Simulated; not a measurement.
Family: H-ended C [110] rods of face-fused adamantane cages. Gas-phase values, no solvent. Each species was relaxed from one start; no search for lower structures was made at this level. Strings in code marks are SMILES. All members: neutral, multiplicity 1. Level: PBE0-D3(BJ)/def2-SVP // PBE-D3(BJ)/def2-SVP.  The ionisation energy is E(N − 1 electrons) − E(N electrons) at the parent's geometry.

```json
[
 {"species": "C38H44 rod of 8 cages", "n (atoms other than H)": "38", "1/n": "0.0263", "vertical ionisation energy (Delta-SCF) (eV)": "7.72"},
 {"species": "C30H36 rod of 6 cages `C1C2CC3C4CC56CC78CC9CC%10C%11CC%12%13CC(C2)(C(C14)C5C%12C%107)C3C6C%13C8C%11C9`", "n (atoms other than H)": "30", "1/n": "0.0333", "vertical ionisation energy (Delta-SCF) (eV)": "7.97"},
 {"species": "C22H28 rod of 4 cages `C1C2CC3C4CC56CC7CC8C9CC(C2)(C(C14)C85)C3C6C9C7`", "n (atoms other than H)": "22", "1/n": "0.0455", "vertical ionisation energy (Delta-SCF) (eV)": "8.35"},
 {"species": "C18H24 rod of 3 cages `C1C2C3CC4CC2C2C5CC6CC(C15)C3C2(C4)C6`", "n (atoms other than H)": "18", "1/n": "0.0556", "vertical ionisation energy (Delta-SCF) (eV)": "8.62"},
 {"species": "C14H20 rod of 2 cages `C1C2CC3C4CC5CC(C14)C(C2)C3C5`", "n (atoms other than H)": "14", "1/n": "0.0714", "vertical ionisation energy (Delta-SCF) (eV)": "withheld"},
 {"species": "C10H16 rod of 1 cage `C1C2CC3CC1CC(C2)C3`", "n (atoms other than H)": "10", "1/n": "0.1000", "vertical ionisation energy (Delta-SCF) (eV)": "9.49"}
]
```

Problem. Fit vertical ionisation energy (Delta-SCF) = a + b·x to the 5 complete rows by least squares, with x = 1/n. Give a, b and the rms residual, and predict the withheld value.

Solution. Means of the 5 rows: x̄ = 0.05214, ȳ = 8.43 eV. Σ(x − x̄)² = 0.0033693 and Σ(x − x̄)(y − ȳ) = 0.078933, so b = 23.427 and a = ȳ − b·x̄ = 7.209 eV. The rms residual is 0.081 eV. At x = 0.0714 the line gives 8.88 eV. The run for C14H20 rod of 2 cages `C1C2CC3C4CC5CC(C14)C(C2)C3C5` gave 8.99 eV, so the line is off by 0.11 eV, within twice the rms residual.

Codes: unnamed code.
